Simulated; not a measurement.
Species: Au V. Configuration: [Xe] 4f14 5d7.

All-electron calculation, scalar-relativistic Kohn-Sham, XLYP, spin-polarised, spherical densities, point nucleus; open shells are filled with parallel spins first (spin-orbit coupling, left out, can overturn this in heavy ions). Program: a radial shooting solver on a logarithmic mesh with Libxc functionals.

Energy parts (eV):
| part | energy |
|---|---|
| total | -517284.84 |
| kinetic | 578984.72 |
| electron-nucleus | -1283352.09 |
| Hartree | 196949.55 |
| exchange-correlation | -9867.01 |

Orbitals (lengths in bohr, moments of r in powers of bohr):
\begin{tabular}{lrrrr}
orbital & occ. & eigenvalue (eV) & <r> & <r^2> \\ \hline
1s down & 1 & -80854.51 & 0.01686 & 0.0003929 \\
1s up & 1 & -80854.51 & 0.01686 & 0.0003929 \\
2s up & 1 & -14309.59 & 0.07111 & 0.005991 \\
2s down & 1 & -14309.33 & 0.07110 & 0.005991 \\
2p up & 3 & -12376.00 & 0.06424 & 0.005046 \\
2p down & 3 & -12375.79 & 0.06424 & 0.005046 \\
3s up & 1 & -3417.634 & 0.1838 & 0.03864 \\
3s down & 1 & -3417.535 & 0.1838 & 0.03864 \\
3p up & 3 & -2856.970 & 0.1851 & 0.03974 \\
3p down & 3 & -2856.860 & 0.1851 & 0.03973 \\
3d up & 5 & -2258.695 & 0.1677 & 0.03291 \\
3d down & 5 & -2258.505 & 0.1677 & 0.03291 \\
4s up & 1 & -782.9958 & 0.4069 & 0.1869 \\
4s down & 1 & -782.7367 & 0.4070 & 0.1869 \\
4p up & 3 & -599.1796 & 0.4335 & 0.2136 \\
4p down & 3 & -598.9380 & 0.4335 & 0.2136 \\
4d up & 5 & -378.7214 & 0.4584 & 0.2428 \\
4d down & 5 & -378.4423 & 0.4582 & 0.2426 \\
5s up & 1 & -161.2009 & 0.9218 & 0.9519 \\
5s down & 1 & -159.4932 & 0.9187 & 0.9457 \\
4f up & 7 & -133.9739 & 0.4984 & 0.3010 \\
4f down & 7 & -133.5809 & 0.4971 & 0.2990 \\
5p up & 3 & -111.9750 & 1.055 & 1.254 \\
5p down & 3 & -109.9067 & 1.052 & 1.248 \\
5d up & 5 & -55.8374 & 1.383 & 2.194 \\
5d down & 2 & -53.6140 & 1.393 & 2.233 \\
\end{tabular}

The highest occupied level is 5d down at -53.614 eV. For comparison, the ionisation energy in NIST's Atomic Spectra Database is 60 eV (theoretical). In exact Kohn-Sham theory the highest level is minus the ionisation energy, but local and semilocal functionals leave it too shallow, through self-interaction and a potential that decays too fast; potentials with the right tail come closer. Summed over all electrons, <r^2> = 33.81 bohr^2, which gives a Langevin (diamagnetic) susceptibility term of -26.8 x 10^-6 cm^3/mol. Spin moment in Bohr magnetons: 3.

Run time: the run behind this needed 0.34 s on one thread (processor not recorded).
